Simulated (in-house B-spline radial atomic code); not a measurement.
The lawrencium ion Lr²⁺ is squeezed into an impenetrable sphere of radius R (the orbitals vanish at R). Computed with a B-spline radial code for spherical atoms: Dirac-Kohn-Sham LDA VWN5, spherical fractional occupations, Fermi nucleus of rms radius 5.94651 fm.

Energies in eV above the free ion in [Rn] 5f14 7s1:

```
R (bohr)  highest level (eV)  [Rn] 5f14 7s1  [Rn] 5f14 7p1  [Xe] 4f14 5d10 5f14 6s2 6p5 6d1 7s1
    7.81               -18.6        0.01035          6.756                                33.37
     5.5               -17.8         0.5178          8.744                                33.97
    5.09               -17.3         0.9873          10.01                                34.54
    4.48               -15.5          2.577          13.52                                 36.5
    3.82               -10.8           7.62          22.38                                42.62
    3.24               -0.18           21.8          42.76                                59.15
    2.57                35.9          88.61          123.4                                133.1
    2.32                66.1          159.8          203.1                                209.7
    1.65                 301          987.6           1074                                 1074
    1.23                 867           4087           4236                                 4231
```

(1) Does [Rn] 5f14 7p1 fall below [Rn] 5f14 7s1 under compression?

(2) Does [Xe] 4f14 5d10 5f14 6s2 6p5 6d1 7s1 fall below [Rn] 5f14 7s1 under compression?

The highest level is first positive in the row R = 2.57 bohr, pushed up by confinement above the zero of the free ion's potential. Each configuration is held fixed and needn't be the lowest in the sphere.

Results:

(1) No, it stays above over the whole range.

(2) No, it stays above over the whole range.

Time and hardware: 31 timed runs behind this took 0.93 to 1.9 s of wall time each (median 1.1 s), on one thread (processor not recorded).
